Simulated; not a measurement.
All-electron atom: Rf2+ in [Rn] 5f14 7s2 (the NIST ground configuration). Calculated with a radial shooting solver on a logarithmic mesh with Libxc functionals: scalar-relativistic Kohn-Sham, LDA (Slater exchange, Perdew-Wang correlation), spin-polarised, spherical densities, point nucleus; hard spherical wall at 15 bohr.

Radial electron density D(r) = 4 pi r^2 rho(r):

r (bohr)  D(r) (e/bohr)
0.002297          99.23
0.002675          111.4
0.003139          124.1
0.003654          135.4
0.004288          145.5
0.004992          152.8
0.005858          157.1
0.00682           157.6
0.008003          154.3
0.009317          148.5
0.01093           141.2
0.01273           136.0
0.01482           135.3
0.01739           142.0
0.02024           156.2
0.02376           177.1
0.02765           197.1
0.03245           210.8
0.03778           211.0
0.04434           197.6
0.05161           179.6
0.06057           168.4
0.07051           174.1
0.08275           193.6
0.09633           208.4
0.113             201.9
0.1316            174.4
0.1544            144.9
0.1798            138.2
0.211             151.5
0.2456            158.4
0.2882            138.4
0.3356            101.4
0.3906            70.78
0.4584            59.18
0.5337            59.55
0.6263            57.12
0.7291            48.23
0.8556            36.61
0.9961            27.26
1.169             19.56
1.361             13.51
1.597             8.339
1.859             4.886
2.182             2.753
2.54              1.693
2.98              1.047
3.47             0.6085
4.072            0.2803
4.74             0.1030
5.563           0.02574
6.476          0.004805
7.599         0.0005335

D(r) has 5 maxima, at r = 0.00645, 0.0352, 0.100, 0.240, 0.547 bohr, and minima at 0.0140, 0.0620, 0.173, 0.481 bohr, inside which lie 1.80, 10.62, 30.20, 63.44 electrons.

Cost: the run behind this took 0.4 s on one thread (processor not recorded).
